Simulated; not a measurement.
**Molecular dynamics of AlH5NOPSi**

Input file:

```yaml
crystal:
  periodic: [false, false, false]
  atoms:
    - { symbol: Al, position_ang: [-1.071262, 1.604412, -0.043098] }
    - { symbol: "N", position_ang: [0.118538, 0.259508, 0.218648] }
    - { symbol: Si, position_ang: [0.04279, -1.68239, 0.753335] }
    - { symbol: O, position_ang: [1.635178, -1.648846, 0.103514] }
    - { symbol: P, position_ang: [1.799083, -0.034999, -0.319561] }
    - { symbol: H, position_ang: [-2.459534, 1.456116, 0.695533] }
    - { symbol: H, position_ang: [-0.658929, 2.829805, -0.952208] }
    - { symbol: H, position_ang: [-0.012332, -0.284233, 1.525358] }
    - { symbol: H, position_ang: [-0.824969, -2.429167, -0.234644] }
    - { symbol: H, position_ang: [1.514737, -0.121505, -1.743979] }
basis:
  gaussian: { orbitals: def2-SVP }
hamiltonian:
  xc: b3lyp
md:
  timestep: 0.5
  n_steps: 200
  ensemble: nve
  temperature: 100.0
  initial_velocities: maxwell_boltzmann
  seed: 3519
```

Run as:

```bash
$ dft run input.yaml --threads 2 --pin off --max-ram 3072MiB --backend cpu --events-out ev --progress --plain --runs-dir out
```

It starts at the highest image of a converged band. Of that band: Neighbouring images differ by up to 1.6 eV, so the band resolves the path poorly. A vibrational analysis at the climbing image gives one clearly imaginary mode, 1505i cm⁻¹: a first-order saddle point.

Output, in part (one step line in 3, the closing report, with atoms numbered from 0):

```
md step     0: t =     0.00 fs  T =   100.0 K  F+E_penalty+E_count = -27371.67453517 eV  E_kin = 0.103408 eV  conserved = -27371.57112717 eV  (26 SCF iters)
md step     3: t =     1.50 fs  T =    90.7 K  F+E_penalty+E_count = -27371.66485819 eV  E_kin = 0.093797 eV  conserved = -27371.57106077 eV  (25 SCF iters)
md step     6: t =     3.00 fs  T =    70.9 K  F+E_penalty+E_count = -27371.64427240 eV  E_kin = 0.073332 eV  conserved = -27371.57094008 eV  (25 SCF iters)
md step     9: t =     4.50 fs  T =    55.4 K  F+E_penalty+E_count = -27371.62823559 eV  E_kin = 0.057328 eV  conserved = -27371.57090726 eV  (25 SCF iters)
md step    12: t =     6.00 fs  T =    48.8 K  F+E_penalty+E_count = -27371.62140280 eV  E_kin = 0.050432 eV  conserved = -27371.57097047 eV  (25 SCF iters)
md step    15: t =     7.50 fs  T =    43.5 K  F+E_penalty+E_count = -27371.61603602 eV  E_kin = 0.045015 eV  conserved = -27371.57102135 eV  (25 SCF iters)
md step    18: t =     9.00 fs  T =    33.3 K  F+E_penalty+E_count = -27371.60539769 eV  E_kin = 0.034399 eV  conserved = -27371.57099891 eV  (25 SCF iters)
md step    21: t =    10.50 fs  T =    20.8 K  F+E_penalty+E_count = -27371.59244463 eV  E_kin = 0.021522 eV  conserved = -27371.57092280 eV  (23 SCF iters)
md step    24: t =    12.00 fs  T =    15.9 K  F+E_penalty+E_count = -27371.58729234 eV  E_kin = 0.016426 eV  conserved = -27371.57086649 eV  (21 SCF iters)
md step    27: t =    13.50 fs  T =    25.5 K  F+E_penalty+E_count = -27371.59723320 eV  E_kin = 0.026331 eV  conserved = -27371.57090210 eV  (25 SCF iters)
md step    30: t =    15.00 fs  T =    45.0 K  F+E_penalty+E_count = -27371.61748691 eV  E_kin = 0.046483 eV  conserved = -27371.57100385 eV  (26 SCF iters)
md step    33: t =    16.50 fs  T =    61.9 K  F+E_penalty+E_count = -27371.63506868 eV  E_kin = 0.064021 eV  conserved = -27371.57104804 eV  (25 SCF iters)
md step    36: t =    18.00 fs  T =    70.9 K  F+E_penalty+E_count = -27371.64431624 eV  E_kin = 0.073334 eV  conserved = -27371.57098259 eV  (25 SCF iters)
md step    39: t =    19.50 fs  T =    79.7 K  F+E_penalty+E_count = -27371.65335939 eV  E_kin = 0.082464 eV  conserved = -27371.57089554 eV  (26 SCF iters)
md step    42: t =    21.00 fs  T =    99.9 K  F+E_penalty+E_count = -27371.67413684 eV  E_kin = 0.103306 eV  conserved = -27371.57083103 eV  (25 SCF iters)
md step    45: t =    22.50 fs  T =   141.7 K  F+E_penalty+E_count = -27371.71718269 eV  E_kin = 0.146483 eV  conserved = -27371.57069933 eV  (25 SCF iters)
md step    48: t =    24.00 fs  T =   224.7 K  F+E_penalty+E_count = -27371.80282280 eV  E_kin = 0.232409 eV  conserved = -27371.57041377 eV  (28 SCF iters)
md step    51: t =    25.50 fs  T =   390.0 K  F+E_penalty+E_count = -27371.97326960 eV  E_kin = 0.403256 eV  conserved = -27371.57001406 eV  (26 SCF iters)
md step    54: t =    27.00 fs  T =   694.8 K  F+E_penalty+E_count = -27372.28824432 eV  E_kin = 0.718448 eV  conserved = -27371.56979641 eV  (27 SCF iters)
md step    57: t =    28.50 fs  T =  1176.0 K  F+E_penalty+E_count = -27372.78647072 eV  E_kin = 1.216054 eV  conserved = -27371.57041637 eV  (26 SCF iters)
md step    60: t =    30.00 fs  T =  1773.6 K  F+E_penalty+E_count = -27373.40628421 eV  E_kin = 1.834031 eV  conserved = -27371.57225367 eV  (26 SCF iters)
md step    63: t =    31.50 fs  T =  2295.4 K  F+E_penalty+E_count = -27373.94781234 eV  E_kin = 2.373620 eV  conserved = -27371.57419199 eV  (26 SCF iters)
md step    66: t =    33.00 fs  T =  2539.2 K  F+E_penalty+E_count = -27374.20044279 eV  E_kin = 2.625718 eV  conserved = -27371.57472524 eV  (26 SCF iters)
md step    69: t =    34.50 fs  T =  2454.2 K  F+E_penalty+E_count = -27374.11179312 eV  E_kin = 2.537868 eV  conserved = -27371.57392522 eV  (25 SCF iters)
md step    72: t =    36.00 fs  T =  2138.5 K  F+E_penalty+E_count = -27373.78418240 eV  E_kin = 2.211413 eV  conserved = -27371.57276902 eV  (26 SCF iters)
md step    75: t =    37.50 fs  T =  1732.9 K  F+E_penalty+E_count = -27373.36379737 eV  E_kin = 1.791993 eV  conserved = -27371.57180456 eV  (26 SCF iters)
md step    78: t =    39.00 fs  T =  1356.6 K  F+E_penalty+E_count = -27372.97397460 eV  E_kin = 1.402878 eV  conserved = -27371.57109636 eV  (26 SCF iters)
md step    81: t =    40.50 fs  T =  1098.0 K  F+E_penalty+E_count = -27372.70605945 eV  E_kin = 1.135442 eV  conserved = -27371.57061766 eV  (25 SCF iters)
md step    84: t =    42.00 fs  T =  1017.9 K  F+E_penalty+E_count = -27372.62292326 eV  E_kin = 1.052556 eV  conserved = -27371.57036735 eV  (27 SCF iters)
md step    87: t =    43.50 fs  T =  1147.6 K  F+E_penalty+E_count = -27372.75720821 eV  E_kin = 1.186695 eV  conserved = -27371.57051360 eV  (26 SCF iters)
md step    90: t =    45.00 fs  T =  1461.8 K  F+E_penalty+E_count = -27373.08335961 eV  E_kin = 1.511591 eV  conserved = -27371.57176908 eV  (29 SCF iters)
md step    93: t =    46.50 fs  T =  1796.1 K  F+E_penalty+E_count = -27373.43207033 eV  E_kin = 1.857320 eV  conserved = -27371.57475029 eV  (29 SCF iters)
md step    96: t =    48.00 fs  T =  1825.7 K  F+E_penalty+E_count = -27373.46422889 eV  E_kin = 1.887920 eV  conserved = -27371.57630851 eV  (29 SCF iters)
md step    99: t =    49.50 fs  T =  1500.5 K  F+E_penalty+E_count = -27373.12242992 eV  E_kin = 1.551648 eV  conserved = -27371.57078197 eV  (31 SCF iters)
md step   102: t =    51.00 fs  T =  1409.4 K  F+E_penalty+E_count = -27373.02904031 eV  E_kin = 1.457416 eV  conserved = -27371.57162406 eV  (31 SCF iters)
md step   105: t =    52.50 fs  T =  1490.8 K  F+E_penalty+E_count = -27373.11693655 eV  E_kin = 1.541568 eV  conserved = -27371.57536829 eV  (31 SCF iters)
md step   108: t =    54.00 fs  T =  1304.5 K  F+E_penalty+E_count = -27372.92222460 eV  E_kin = 1.348985 eV  conserved = -27371.57323981 eV  (30 SCF iters)
md step   111: t =    55.50 fs  T =   998.8 K  F+E_penalty+E_count = -27372.60415089 eV  E_kin = 1.032824 eV  conserved = -27371.57132736 eV  (27 SCF iters)
md step   114: t =    57.00 fs  T =   799.3 K  F+E_penalty+E_count = -27372.39746234 eV  E_kin = 0.826523 eV  conserved = -27371.57093966 eV  (27 SCF iters)
md step   117: t =    58.50 fs  T =   773.0 K  F+E_penalty+E_count = -27372.37032188 eV  E_kin = 0.799317 eV  conserved = -27371.57100481 eV  (27 SCF iters)
md step   120: t =    60.00 fs  T =   945.2 K  F+E_penalty+E_count = -27372.54748604 eV  E_kin = 0.977435 eV  conserved = -27371.57005056 eV  (27 SCF iters)
md step   123: t =    61.50 fs  T =  1427.3 K  F+E_penalty+E_count = -27373.04642112 eV  E_kin = 1.475916 eV  conserved = -27371.57050488 eV  (26 SCF iters)
md step   126: t =    63.00 fs  T =  2123.1 K  F+E_penalty+E_count = -27373.77049582 eV  E_kin = 2.195476 eV  conserved = -27371.57501933 eV  (26 SCF iters)
md step   129: t =    64.50 fs  T =  2517.4 K  F+E_penalty+E_count = -27374.18111071 eV  E_kin = 2.603167 eV  conserved = -27371.57794361 eV  (26 SCF iters)
md step   132: t =    66.00 fs  T =  2313.7 K  F+E_penalty+E_count = -27373.96599475 eV  E_kin = 2.392576 eV  conserved = -27371.57341900 eV  (26 SCF iters)
md step   135: t =    67.50 fs  T =  2022.9 K  F+E_penalty+E_count = -27373.66162273 eV  E_kin = 2.091882 eV  conserved = -27371.56974110 eV  (26 SCF iters)
md step   138: t =    69.00 fs  T =  2015.3 K  F+E_penalty+E_count = -27373.65776245 eV  E_kin = 2.083934 eV  conserved = -27371.57382890 eV  (26 SCF iters)
md step   141: t =    70.50 fs  T =  1912.0 K  F+E_penalty+E_count = -27373.55027849 eV  E_kin = 1.977174 eV  conserved = -27371.57310463 eV  (26 SCF iters)
md step   144: t =    72.00 fs  T =  1705.8 K  F+E_penalty+E_count = -27373.33522418 eV  E_kin = 1.763938 eV  conserved = -27371.57128628 eV  (25 SCF iters)
md step   147: t =    73.50 fs  T =  1591.8 K  F+E_penalty+E_count = -27373.21706473 eV  E_kin = 1.646073 eV  conserved = -27371.57099211 eV  (26 SCF iters)
md step   150: t =    75.00 fs  T =  1609.7 K  F+E_penalty+E_count = -27373.23647323 eV  E_kin = 1.664509 eV  conserved = -27371.57196444 eV  (26 SCF iters)
md step   153: t =    76.50 fs  T =  1640.5 K  F+E_penalty+E_count = -27373.26962213 eV  E_kin = 1.696437 eV  conserved = -27371.57318558 eV  (26 SCF iters)
md step   156: t =    78.00 fs  T =  1547.7 K  F+E_penalty+E_count = -27373.17301618 eV  E_kin = 1.600426 eV  conserved = -27371.57259006 eV  (27 SCF iters)
md step   159: t =    79.50 fs  T =  1379.3 K  F+E_penalty+E_count = -27372.99855978 eV  E_kin = 1.426307 eV  conserved = -27371.57225319 eV  (27 SCF iters)
md step   162: t =    81.00 fs  T =  1148.8 K  F+E_penalty+E_count = -27372.76256531 eV  E_kin = 1.187903 eV  conserved = -27371.57466258 eV  (27 SCF iters)
md step   165: t =    82.50 fs  T =   711.9 K  F+E_penalty+E_count = -27372.30744030 eV  E_kin = 0.736172 eV  conserved = -27371.57126815 eV  (27 SCF iters)
md step   168: t =    84.00 fs  T =   489.2 K  F+E_penalty+E_count = -27372.07489759 eV  E_kin = 0.505904 eV  conserved = -27371.56899373 eV  (27 SCF iters)
md step   171: t =    85.50 fs  T =   691.1 K  F+E_penalty+E_count = -27372.28843109 eV  E_kin = 0.714631 eV  conserved = -27371.57379961 eV  (27 SCF iters)
md step   174: t =    87.00 fs  T =   812.2 K  F+E_penalty+E_count = -27372.41287463 eV  E_kin = 0.839860 eV  conserved = -27371.57301476 eV  (27 SCF iters)
md step   177: t =    88.50 fs  T =   824.0 K  F+E_penalty+E_count = -27372.42309395 eV  E_kin = 0.852033 eV  conserved = -27371.57106118 eV  (27 SCF iters)
md step   180: t =    90.00 fs  T =   934.0 K  F+E_penalty+E_count = -27372.53641967 eV  E_kin = 0.965798 eV  conserved = -27371.57062164 eV  (27 SCF iters)
md step   183: t =    91.50 fs  T =  1203.1 K  F+E_penalty+E_count = -27372.81540043 eV  E_kin = 1.244104 eV  conserved = -27371.57129681 eV  (27 SCF iters)
md step   186: t =    93.00 fs  T =  1551.2 K  F+E_penalty+E_count = -27373.17629665 eV  E_kin = 1.604019 eV  conserved = -27371.57227784 eV  (27 SCF iters)
md step   189: t =    94.50 fs  T =  1857.0 K  F+E_penalty+E_count = -27373.49308430 eV  E_kin = 1.920332 eV  conserved = -27371.57275239 eV  (26 SCF iters)
md step   192: t =    96.00 fs  T =  2039.9 K  F+E_penalty+E_count = -27373.68316974 eV  E_kin = 2.109384 eV  conserved = -27371.57378573 eV  (26 SCF iters)
md step   195: t =    97.50 fs  T =  1981.3 K  F+E_penalty+E_count = -27373.62352705 eV  E_kin = 2.048805 eV  conserved = -27371.57472195 eV  (26 SCF iters)
md step   198: t =    99.00 fs  T =  1698.2 K  F+E_penalty+E_count = -27373.32628266 eV  E_kin = 1.756050 eV  conserved = -27371.57023281 eV  (26 SCF iters)
md step   200: t =   100.00 fs  T =  1647.1 K  F+E_penalty+E_count = -27373.27240732 eV  E_kin = 1.703259 eV  conserved = -27371.56914821 eV  (27 SCF iters)
Total energy: -27373.27269194 eV, -1005.9492171582 hartree
Atom 0 at    -0.988234     1.596390     0.013573 Å, force    -0.652766    -0.974258     0.322804 eV/Å
Atom 1 at     0.060012     0.149440     0.037430 Å, force     0.926241    -0.741014     0.398932 eV/Å
Atom 2 at     0.014653    -1.599221     0.748419 Å, force     0.277023     1.674863    -6.100962 eV/Å
Atom 3 at     1.649668    -1.557071     0.257827 Å, force     0.127070    -2.303566     1.183336 eV/Å
Atom 4 at     1.797789    -0.040001    -0.391606 Å, force    -1.583094     0.847592    -0.597711 eV/Å
Atom 5 at    -2.398158     1.092138     0.538372 Å, force    -0.198697     0.399267     0.029164 eV/Å
Atom 6 at    -0.606622     3.002346    -0.513432 Å, force     0.208597     0.379721    -0.133712 eV/Å
Atom 7 at    -0.743677    -1.534068     1.818806 Å, force    -1.254647     0.370224     4.919867 eV/Å
Atom 8 at    -1.013036    -2.680130     0.160509 Å, force     1.633246     0.559246    -0.358451 eV/Å
Atom 9 at     1.505037    -0.305270    -1.811463 Å, force     0.517026    -0.212077     0.336733 eV/Å
Dipole moment:     0.020249    -0.034703     0.121155 e Å
```

All steps were run. The conserved energy stayed within 0.68 meV per atom of its start (net change 0.2 meV per atom), so the integration is sound. The system heated up, since it started high on the potential surface and ran downhill. A run of 0.1 ps of so small a system gives no equilibrium averages. The orbitals stay closed-shell, which can raise the energy where a bond breaks towards radicals; this wasn't checked here.

The step under study would form N2–H8 and break Si3–H8. These pairs go: N2–H8 1.42 → 2.58 Å, Si3–H8 1.60 → 1.31 Å. In the last frame they stand as before the step (other bonds may differ from the relaxed reactants and products). These pairs come and go: their bonding changes 8 times, last at 92 of 100 fs, so the outcome isn't settled. It ends as one piece, AlH5NOPSi. Pairs count as bonded within 1.25 times the sum of covalent radii (0.12 Å more for H–H).

Last frame:

```xyz
10
Properties=species:S:1:pos:R:3
Al -0.988 1.596 0.014
N 0.060 0.149 0.037
Si 0.015 -1.599 0.748
O 1.650 -1.557 0.258
P 1.798 -0.040 -0.392
H -2.398 1.092 0.538
H -0.607 3.002 -0.513
H -0.744 -1.534 1.819
H -1.013 -2.680 0.161
H 1.505 -0.305 -1.812
```

The run took 8 min on 2 threads of Arm Neoverse V2, with other jobs on the host, peak memory 0.24 GiB.
